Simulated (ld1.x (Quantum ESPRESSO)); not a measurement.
## Cutoff test, Ta, ultrasoft

Ta, ultrasoft, made with ld1.x (Quantum ESPRESSO) 7.5 (PBEsol, scalar-relativistic). Core [Kr] 4d10 4f14, reference 5s2 5p6 5d3.5 6s1.5 6p0. Waves: 5s (bound): rcut 1.65, rcutus 2.15 bohr; 6s (bound): rcut 1.65, rcutus 2.15 bohr; 5p (bound): rcut 2.00, rcutus 2.80 bohr; 6p (bound, empty): rcut 2.00, rcutus 2.80 bohr; 5d (bound): rcut 2.50, rcutus 2.85 bohr; 5d channel at 1.05 Ry: rcut 2.50, rcutus 2.85 bohr. Local part: all-electron potential smoothed inside 2.10 bohr (lloc = -2). Core correction: Bessel-smoothed model core inside 1.95 bohr. Augmentation charge: PSQ, radius 1.35 bohr.

The pseudo-atom Hamiltonian at the reference potential is diagonalised in spherical Bessel functions j_l(qr) that vanish at 20 bohr, with q² up to the cutoff. All-electron valence levels (Ry): 5s -5.3016, 6s -0.3831, 5p -2.8358, 6p -0.0927, 5d -0.2283.

How do the lowest levels (Ry) of each channel move with the cutoff, and are there ghosts?

```
cutoff (Ry)     s #1     s #2     p #1     p #2     d #1    f #1    f #2  Σ f·Δε (mRy)
          8  -5.2754  -0.3038  -2.8281  -0.0927  -0.2206  0.1059  0.2253         244.3
         10  -5.2942  -0.3216  -2.8349  -0.0927  -0.2264  0.1058  0.2253         118.6
         15  -5.3010  -0.3579  -2.8356  -0.0927  -0.2281  0.1058  0.2253          40.5
         18  -5.3011  -0.3772  -2.8357  -0.0927  -0.2282  0.1058  0.2253          10.4
         21  -5.3014  -0.3817  -2.8357  -0.0927  -0.2282  0.1058  0.2253           2.8
         25  -5.3015  -0.3827  -2.8357  -0.0927  -0.2282  0.1058  0.2253           1.0
         35  -5.3015  -0.3829  -2.8358  -0.0927  -0.2283  0.1058  0.2253           0.3
         40  -5.3016  -0.3830  -2.8358  -0.0927  -0.2283  0.1058  0.2253           0.1
        400  -5.3016  -0.3831  -2.8358  -0.0927  -0.2283  0.1058  0.2253           0.0
```

Result: no extra level below or beside the all-electron valence levels (s, p, d, f tested); 10 mRy is reached at 21 Ry and 1 mRy at 30 Ry.

Test run stopped at test 1 of 7 (negative rho).

Timing: the calculation behind this took 1.9 s on one thread (processor not recorded).
